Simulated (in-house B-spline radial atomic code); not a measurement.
# The seaborgium ion Sg⁵⁺: [Rn] 5f14 6d1

Computed with an all-electron radial atomic-structure program (B-spline basis): Dirac-Kohn-Sham PW91, spherical fractional occupations, Fermi nucleus of rms radius 5.96664 fm.

Effective charges: Z_r = [3n² - l(l+1)]/(2<r>) from the radius, Z_e = n√(-2ε) from the energy, and Slater's rules. Values are occupation-weighted means over j. An effective charge above Z reflects the relativistic contraction of the inner shells.

| shell | electrons | ε (eV) | <r> (bohr) | Z_r | Z_e | Slater |
| --- | --- | --- | --- | --- | --- | --- |
| 1s | 2 | -165180 | 0.01088 | 137.87 | 110.18 | 105.70 |
| 2s | 2 | -32729 | 0.0447 | 134.22 | 98.09 | 101.85 |
| 2p | 6 | -26485 | 0.04345 | 115.07 | 88.24 | 101.85 |
| 3s | 2 | -8663.6 | 0.1176 | 114.81 | 75.70 | 94.75 |
| 3p | 6 | -6949.9 | 0.1239 | 100.87 | 67.80 | 94.75 |
| 3d | 10 | -5409.2 | 0.1159 | 90.59 | 59.82 | 84.85 |
| 4s | 2 | -2428.5 | 0.2528 | 94.94 | 53.44 | 78.25 |
| 4p | 6 | -1862.2 | 0.2761 | 83.30 | 46.80 | 78.25 |
| 4d | 10 | -1297.7 | 0.2888 | 72.71 | 39.06 | 66.85 |
| 4f | 14 | -807.39 | 0.2768 | 65.03 | 30.81 | 55.45 |
| 5s | 2 | -629.65 | 0.5066 | 74.02 | 34.01 | 48.35 |
| 5p | 6 | -441.53 | 0.5738 | 63.61 | 28.48 | 48.35 |
| 5d | 10 | -246.77 | 0.663 | 52.03 | 21.29 | 34.85 |
| 6s | 2 | -144.17 | 1.077 | 50.13 | 19.53 | 16.35 |
| 6p | 6 | -96.588 | 1.317 | 40.23 | 15.99 | 16.35 |
| 5f | 14 | -83.678 | 0.8574 | 36.74 | 12.40 | 23.45 |
| 6d | 1 | -51.971 | 1.816 | 28.08 | 11.73 | 6.00 |

The least bound orbital is 6d5/2 at -51.03 eV, and it is also the most diffuse (<r> = 1.848 bohr).

Spin-orbit splittings of the orbital energies (j = l + 1/2 above j = l - 1/2 when positive): 2p 7972 eV, 3p 1903 eV, 3d 346.9 eV, 4p 529.9 eV, 4d 90.32 eV, 4f 25.92 eV, 5p 144.5 eV, 5d 21 eV, 6p 26.27 eV, 5f 3.742 eV, 6d 2.365 eV.

For the 1s electron the small component carries 17.9 % of the norm, the zero-frequency Breit interaction raises the level by 853.1 eV, self-energy by 644.5 eV, and vacuum polarisation lowers it by 203.3 eV.

The density falls to 0.001 bohr⁻³ at 3.111 bohr; Σ<r²> = 41.124 bohr² gives, by the non-relativistic formula and without the paramagnetism of open shells, a Langevin diamagnetic susceptibility of -32.57×10⁻⁶ cm³/mol.

The calculation behind this took 2.6 s of wall time on one thread (processor not recorded).
